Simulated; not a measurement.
Reactions of F2H2OSn (`[OH][SnH]([F])[F]`).

Computed with an electronic-structure code on PBE0-D4/def2-TZVP structures; ΔE is electronic, products minus reactants. CCSD(T)/CBS adds triple-zeta CCSD(T) − MP2 to the extrapolated MP2 energy (def2 sets, frozen cores). This one scheme is used for every species. Double bonds are as drawn, so ΔE can hold a change between cis and trans. Elements past krypton have def2 core potentials. For Au, I, Sb, Sn outer-core shells are correlated without core-valence functions, which leaves a few kJ/mol of doubt a bond. One conformer a species, not always the lowest.

(1) Order these by ΔE at CCSD(T)/CBS, lowest first. (An estimate is asked.)
A. `[OH][SnH]([F])[F]` + `C=C(I)NC` → `[F][SnH]([F])[I]` + `C=C(O)NC`
B. `[OH][SnH]([F])[F]` + `C/N=C(/O)C#N` → `N#[C][SnH]([F])[F]` + `CN=C(O)O`
C. `[OH][SnH]([F])[F]` + `C[S][SbH][CH3]` → `C[S][SnH]([F])[F]` + `[CH3][SbH][OH]`
D. `[OH][SnH]([F])[F]` + `O/C=C\F` → `[F][SnH2][F]` + `OC(O)=CF`
E. `[OH][SnH]([F])[F]` + `[SiH3]/N=C\S` → `[OH][Sn]([F])([F])[SiH3]` + `N=CS`
F. `[OH][SnH]([F])[F]` + `[AuH]` → `[OH][SnH2][F]` + `[F][Au]`

Largest T1 diagnostic: 0.030, for `[F][Au]`, so its coupled-cluster energy is less sure.

Answers

(1) A (-72.9 kJ/mol), E (-7.5 kJ/mol), C (+6.9 kJ/mol), B (+31.7 kJ/mol), D (+93.0 kJ/mol), F (+200.8 kJ/mol).

Wall times of runs on species here: PBE0-D4/def2-TZVP vibrational analysis (14 runs), 6.5 s to 4.3 min each. They ran on 2 to 4 threads of various AMD EPYC, Arm Neoverse and Intel Xeon processors (where recorded), plus one NVIDIA H100 GPU for one of the runs. Some shared hosts and GPUs; development build.
